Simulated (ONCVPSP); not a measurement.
An odd input for ONCVPSP 4.0.1 (In (Z = 49))

Command:

```bash
oncvpsp.x < In.dat > In.out
```

Input:

```
# ATOM AND REFERENCE CONFIGURATION
# atsym  z   nc   nv     iexc    psfile
  In 49.00    8    3  -001012      upf
#
#   n    l    f
    1    0    2.00
    2    0    2.00
    2    1    6.00
    3    0    2.00
    3    1    6.00
    3    2   10.00
    4    0    2.00
    4    1    6.00
    4    2   10.00
    5    0    2.00
    5    1    1.00
#
# PSEUDOPOTENTIAL AND OPTIMIZATION
# lmax
    2
#
#   l,   rc,      ep,       ncon, nbas, qcut
    0    2.00    0.00    5    9    2.70
    1    3.10    0.00    4    9    2.70
    2    1.80    0.00    4    9   40.00
#
# LOCAL POTENTIAL
# lloc, lpopt,  rc(5),   dvloc0
    4    3    1.70    0.00
#
# VANDERBILT-KLEINMAN-BYLANDER PROJECTORs
# l, nproj, debl
    0    2    2.80
    1    2    3.60
    2    2    3.90
#
# MODEL CORE CHARGE
# icmod, fcfact, rcfact
    1    0.60    0.00
#
# LOG DERIVATIVE ANALYSIS
# epsh1, epsh2, depsh
   -2.00    5.00    0.02
#
# OUTPUT GRID
# rlmax, drl
    6.00    0.01
#
# TEST CONFIGURATIONS
# ncnf
    4
# nvcnf
#   n    l    f
    3
    4    2   10.00
    5    0    2.00
    5    1    0.00
#
    3
    4    2   10.00
    5    0    1.00
    5    1    0.00
#
    3
    4    2   10.00
    5    0    0.00
    5    1    0.00
#
    3
    4    2   10.00
    5    0    1.00
    5    1    1.00
#
```

This is an input that runs to its end, with one change: qcut of l = 2 set to 40.00. The unchanged file is no sound one. Note: no bound ghost flagged; GHOST(+) flagged for s at 74.8 eV.

Problem. How does the run end?

Solution. The program stops during the generation: "ERROR pspot: first pseudo wave function has node, program will stop".

```
    Fraction of norm inside rc  0.414980
    Optimizing pswf for qcut=   2.71 a_B^-1,  ecut=   3.66 Ha
    Residual kinetic energy error=  1.01D-04 Ha

    Energy error per electron        Cutoff
         Ha          eV             Ha
         0.01000     0.27211        0.92
         0.00100     0.02721        1.59
         0.00010     0.00272        3.87
         0.00001     0.00027       24.52

Calculating optimized projector #   2

 for l=   1

    Fraction of norm inside rc  0.153075
    Optimizing pswf for qcut=   2.71 a_B^-1,  ecut=   3.66 Ha
    Residual kinetic energy error=  1.61D-01 Ha

    Energy error per electron        Cutoff
         Ha          eV             Ha
         0.01000     0.27211        7.96
         0.00100     0.02721       29.73
         0.00010     0.00272       37.07
         0.00001     0.00027       47.03

   Wellstate for l =  2  n =  7
     eigenvalue =   3.2121
     asymptotic potential =   3.7121
     half-point radius =  3.9451

Calculating optimized projector #   1

 for l=   2

    Fraction of norm inside rc  0.884513
    Optimizing pswf for qcut=  40.00 a_B^-1,  ecut= 800.00 Ha
    Residual kinetic energy error= -3.74D+01 Ha
 ERROR pspot:  first pseudo wave function has node,          program will stop
 ERROR pspot: try changing psp parameters for this l
```

Run times: of two timed runs behind this (1 unconverged or failed), the shorter lasted 1.5 s of wall time and the longer 3.5 s, on one thread (processor not recorded).
